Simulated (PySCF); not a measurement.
Computed properties of silylmethoxysilane (CH8OSi2), SMILES [SiH3]CO[SiH3]

silylmethoxysilane (CH8OSi2), SMILES [SiH3]CO[SiH3]. The structure is a stationary point at B3LYP-D3(BJ)/def2-SVP. The values are those of a single conformer. All values are computed for the isolated molecule unless a solvent is named; none is compared with measurement here.

**Structure.** All 30 harmonic modes at B3LYP-D3(BJ)/def2-SVP (PySCF) are real, so it is a minimum. With heavy atoms numbered as in [SiH3:1][CH2:2][O:3][SiH3:4], the shortest bond between them is C2–O3 at 1.424 Å and the longest Si1–C2 at 1.907 Å.

**Vibrations.** The strongest infrared lines (harmonic, unscaled, degenerate partners summed) lie at 921 cm⁻¹ (340 km/mol, H 88 %, Si 10 %), 997 cm⁻¹ (268 km/mol, H 88 %, Si 11 %), 1131 cm⁻¹ (185 km/mol, O 52 %, C 33 %, H 13 %). The softest mode is at 38 cm⁻¹ and the zero-point energy is 51.3 kcal/mol.

**Electronic structure.** M06-2X/def2-TZVP (PySCF) places the frontier levels at -8.98 and 0.79 eV, a gap of 9.77 eV, and gives a dipole moment of 0.97 D and a mean polarisability of 68.3 bohr³. PBE/def2-TZVP (PySCF) at the same geometry gives -6.28 and -0.85 eV, so its gap is 4.34 eV narrower. An orbital gap is neither the optical nor the fundamental gap.

**Excitations.** TDA-PBE0/def2-SVPD (PySCF) has S1 at 6.31 eV (196 nm, f = 0.003, weak); the most intense of the 10 singlets computed lies at 7.69 eV (f = 0.12). T1 (TDA) is at 5.98 eV, 0.33 eV under S1. TDA-PBE/def2-SVPD (PySCF) puts S1 at 5.55 eV. No vertical singlet excitation falls in the visible range (under 3.1 eV).

**NMR.** GIAO shifts at PBE0/pcSseg-1 (PySCF) (non-relativistic, atoms alike by connectivity averaged): ¹³C at 56.3 ppm against TMS; ¹H from 4.0 to 5.1 ppm against TMS; ²⁹Si from -71.7 to -29.6 ppm against TMS.

**Solvation.** SMD-ωB97X/def2-SVP (PySCF) gives 1.1 kcal/mol in water, -1.9 kcal/mol in chloroform, -1.5 kcal/mol in toluene (1 M in both phases, gas-phase geometry).
